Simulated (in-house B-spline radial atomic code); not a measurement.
# Ionising Ra³⁰⁺ with different functionals

Computed with a radial B-spline atomic code at the basis-set limit: four-component Dirac-Coulomb Hamiltonian, Fermi nucleus of rms radius 5.7211 fm, spin-restricted, spherical fractional occupations for the functionals. The ionisation energy is the difference of two self-consistent energies, [Kr] 4d10 4f12 → [Kr] 4d10 4f11, without Breit or QED terms; ε is the level of the shell that loses the electron (mean over j). The electron is taken from both j subshells in proportion to 2j + 1, so the result is a j average, not the step between ground levels.

```json
{"method": "RPBE", "rung": "GGA", "ΔSCF (eV)": "1143.61", "-ε(4f) (eV)": "1113.88"}
{"method": "BLYP", "rung": "GGA", "ΔSCF (eV)": "?", "-ε(4f) (eV)": "?"}
{"method": "PBE", "rung": "GGA", "ΔSCF (eV)": "?", "-ε(4f) (eV)": "?"}
{"method": "PW91", "rung": "GGA", "ΔSCF (eV)": "1143.90", "-ε(4f) (eV)": "1114.16"}
```

Problem. What does BLYP give?

Solution. ΔSCF 1143.26 eV, and -ε(4f) = 1113.53 eV.

Problem. What does PBE give?

Solution. ΔSCF 1143.68 eV, and -ε(4f) = 1113.95 eV.

Problem. How do they compare with the NIST value?

Solution. NIST lists 1110 eV ± 60 (tabulated theory, ground level to ground level). Errors run from +33.26 to +33.90 eV; all lie within about twice that uncertainty, so the table can't rank the methods.

Cost: 4 timed runs behind this needed 1.1 to 1.4 s of wall time each, on one thread (processor not recorded).
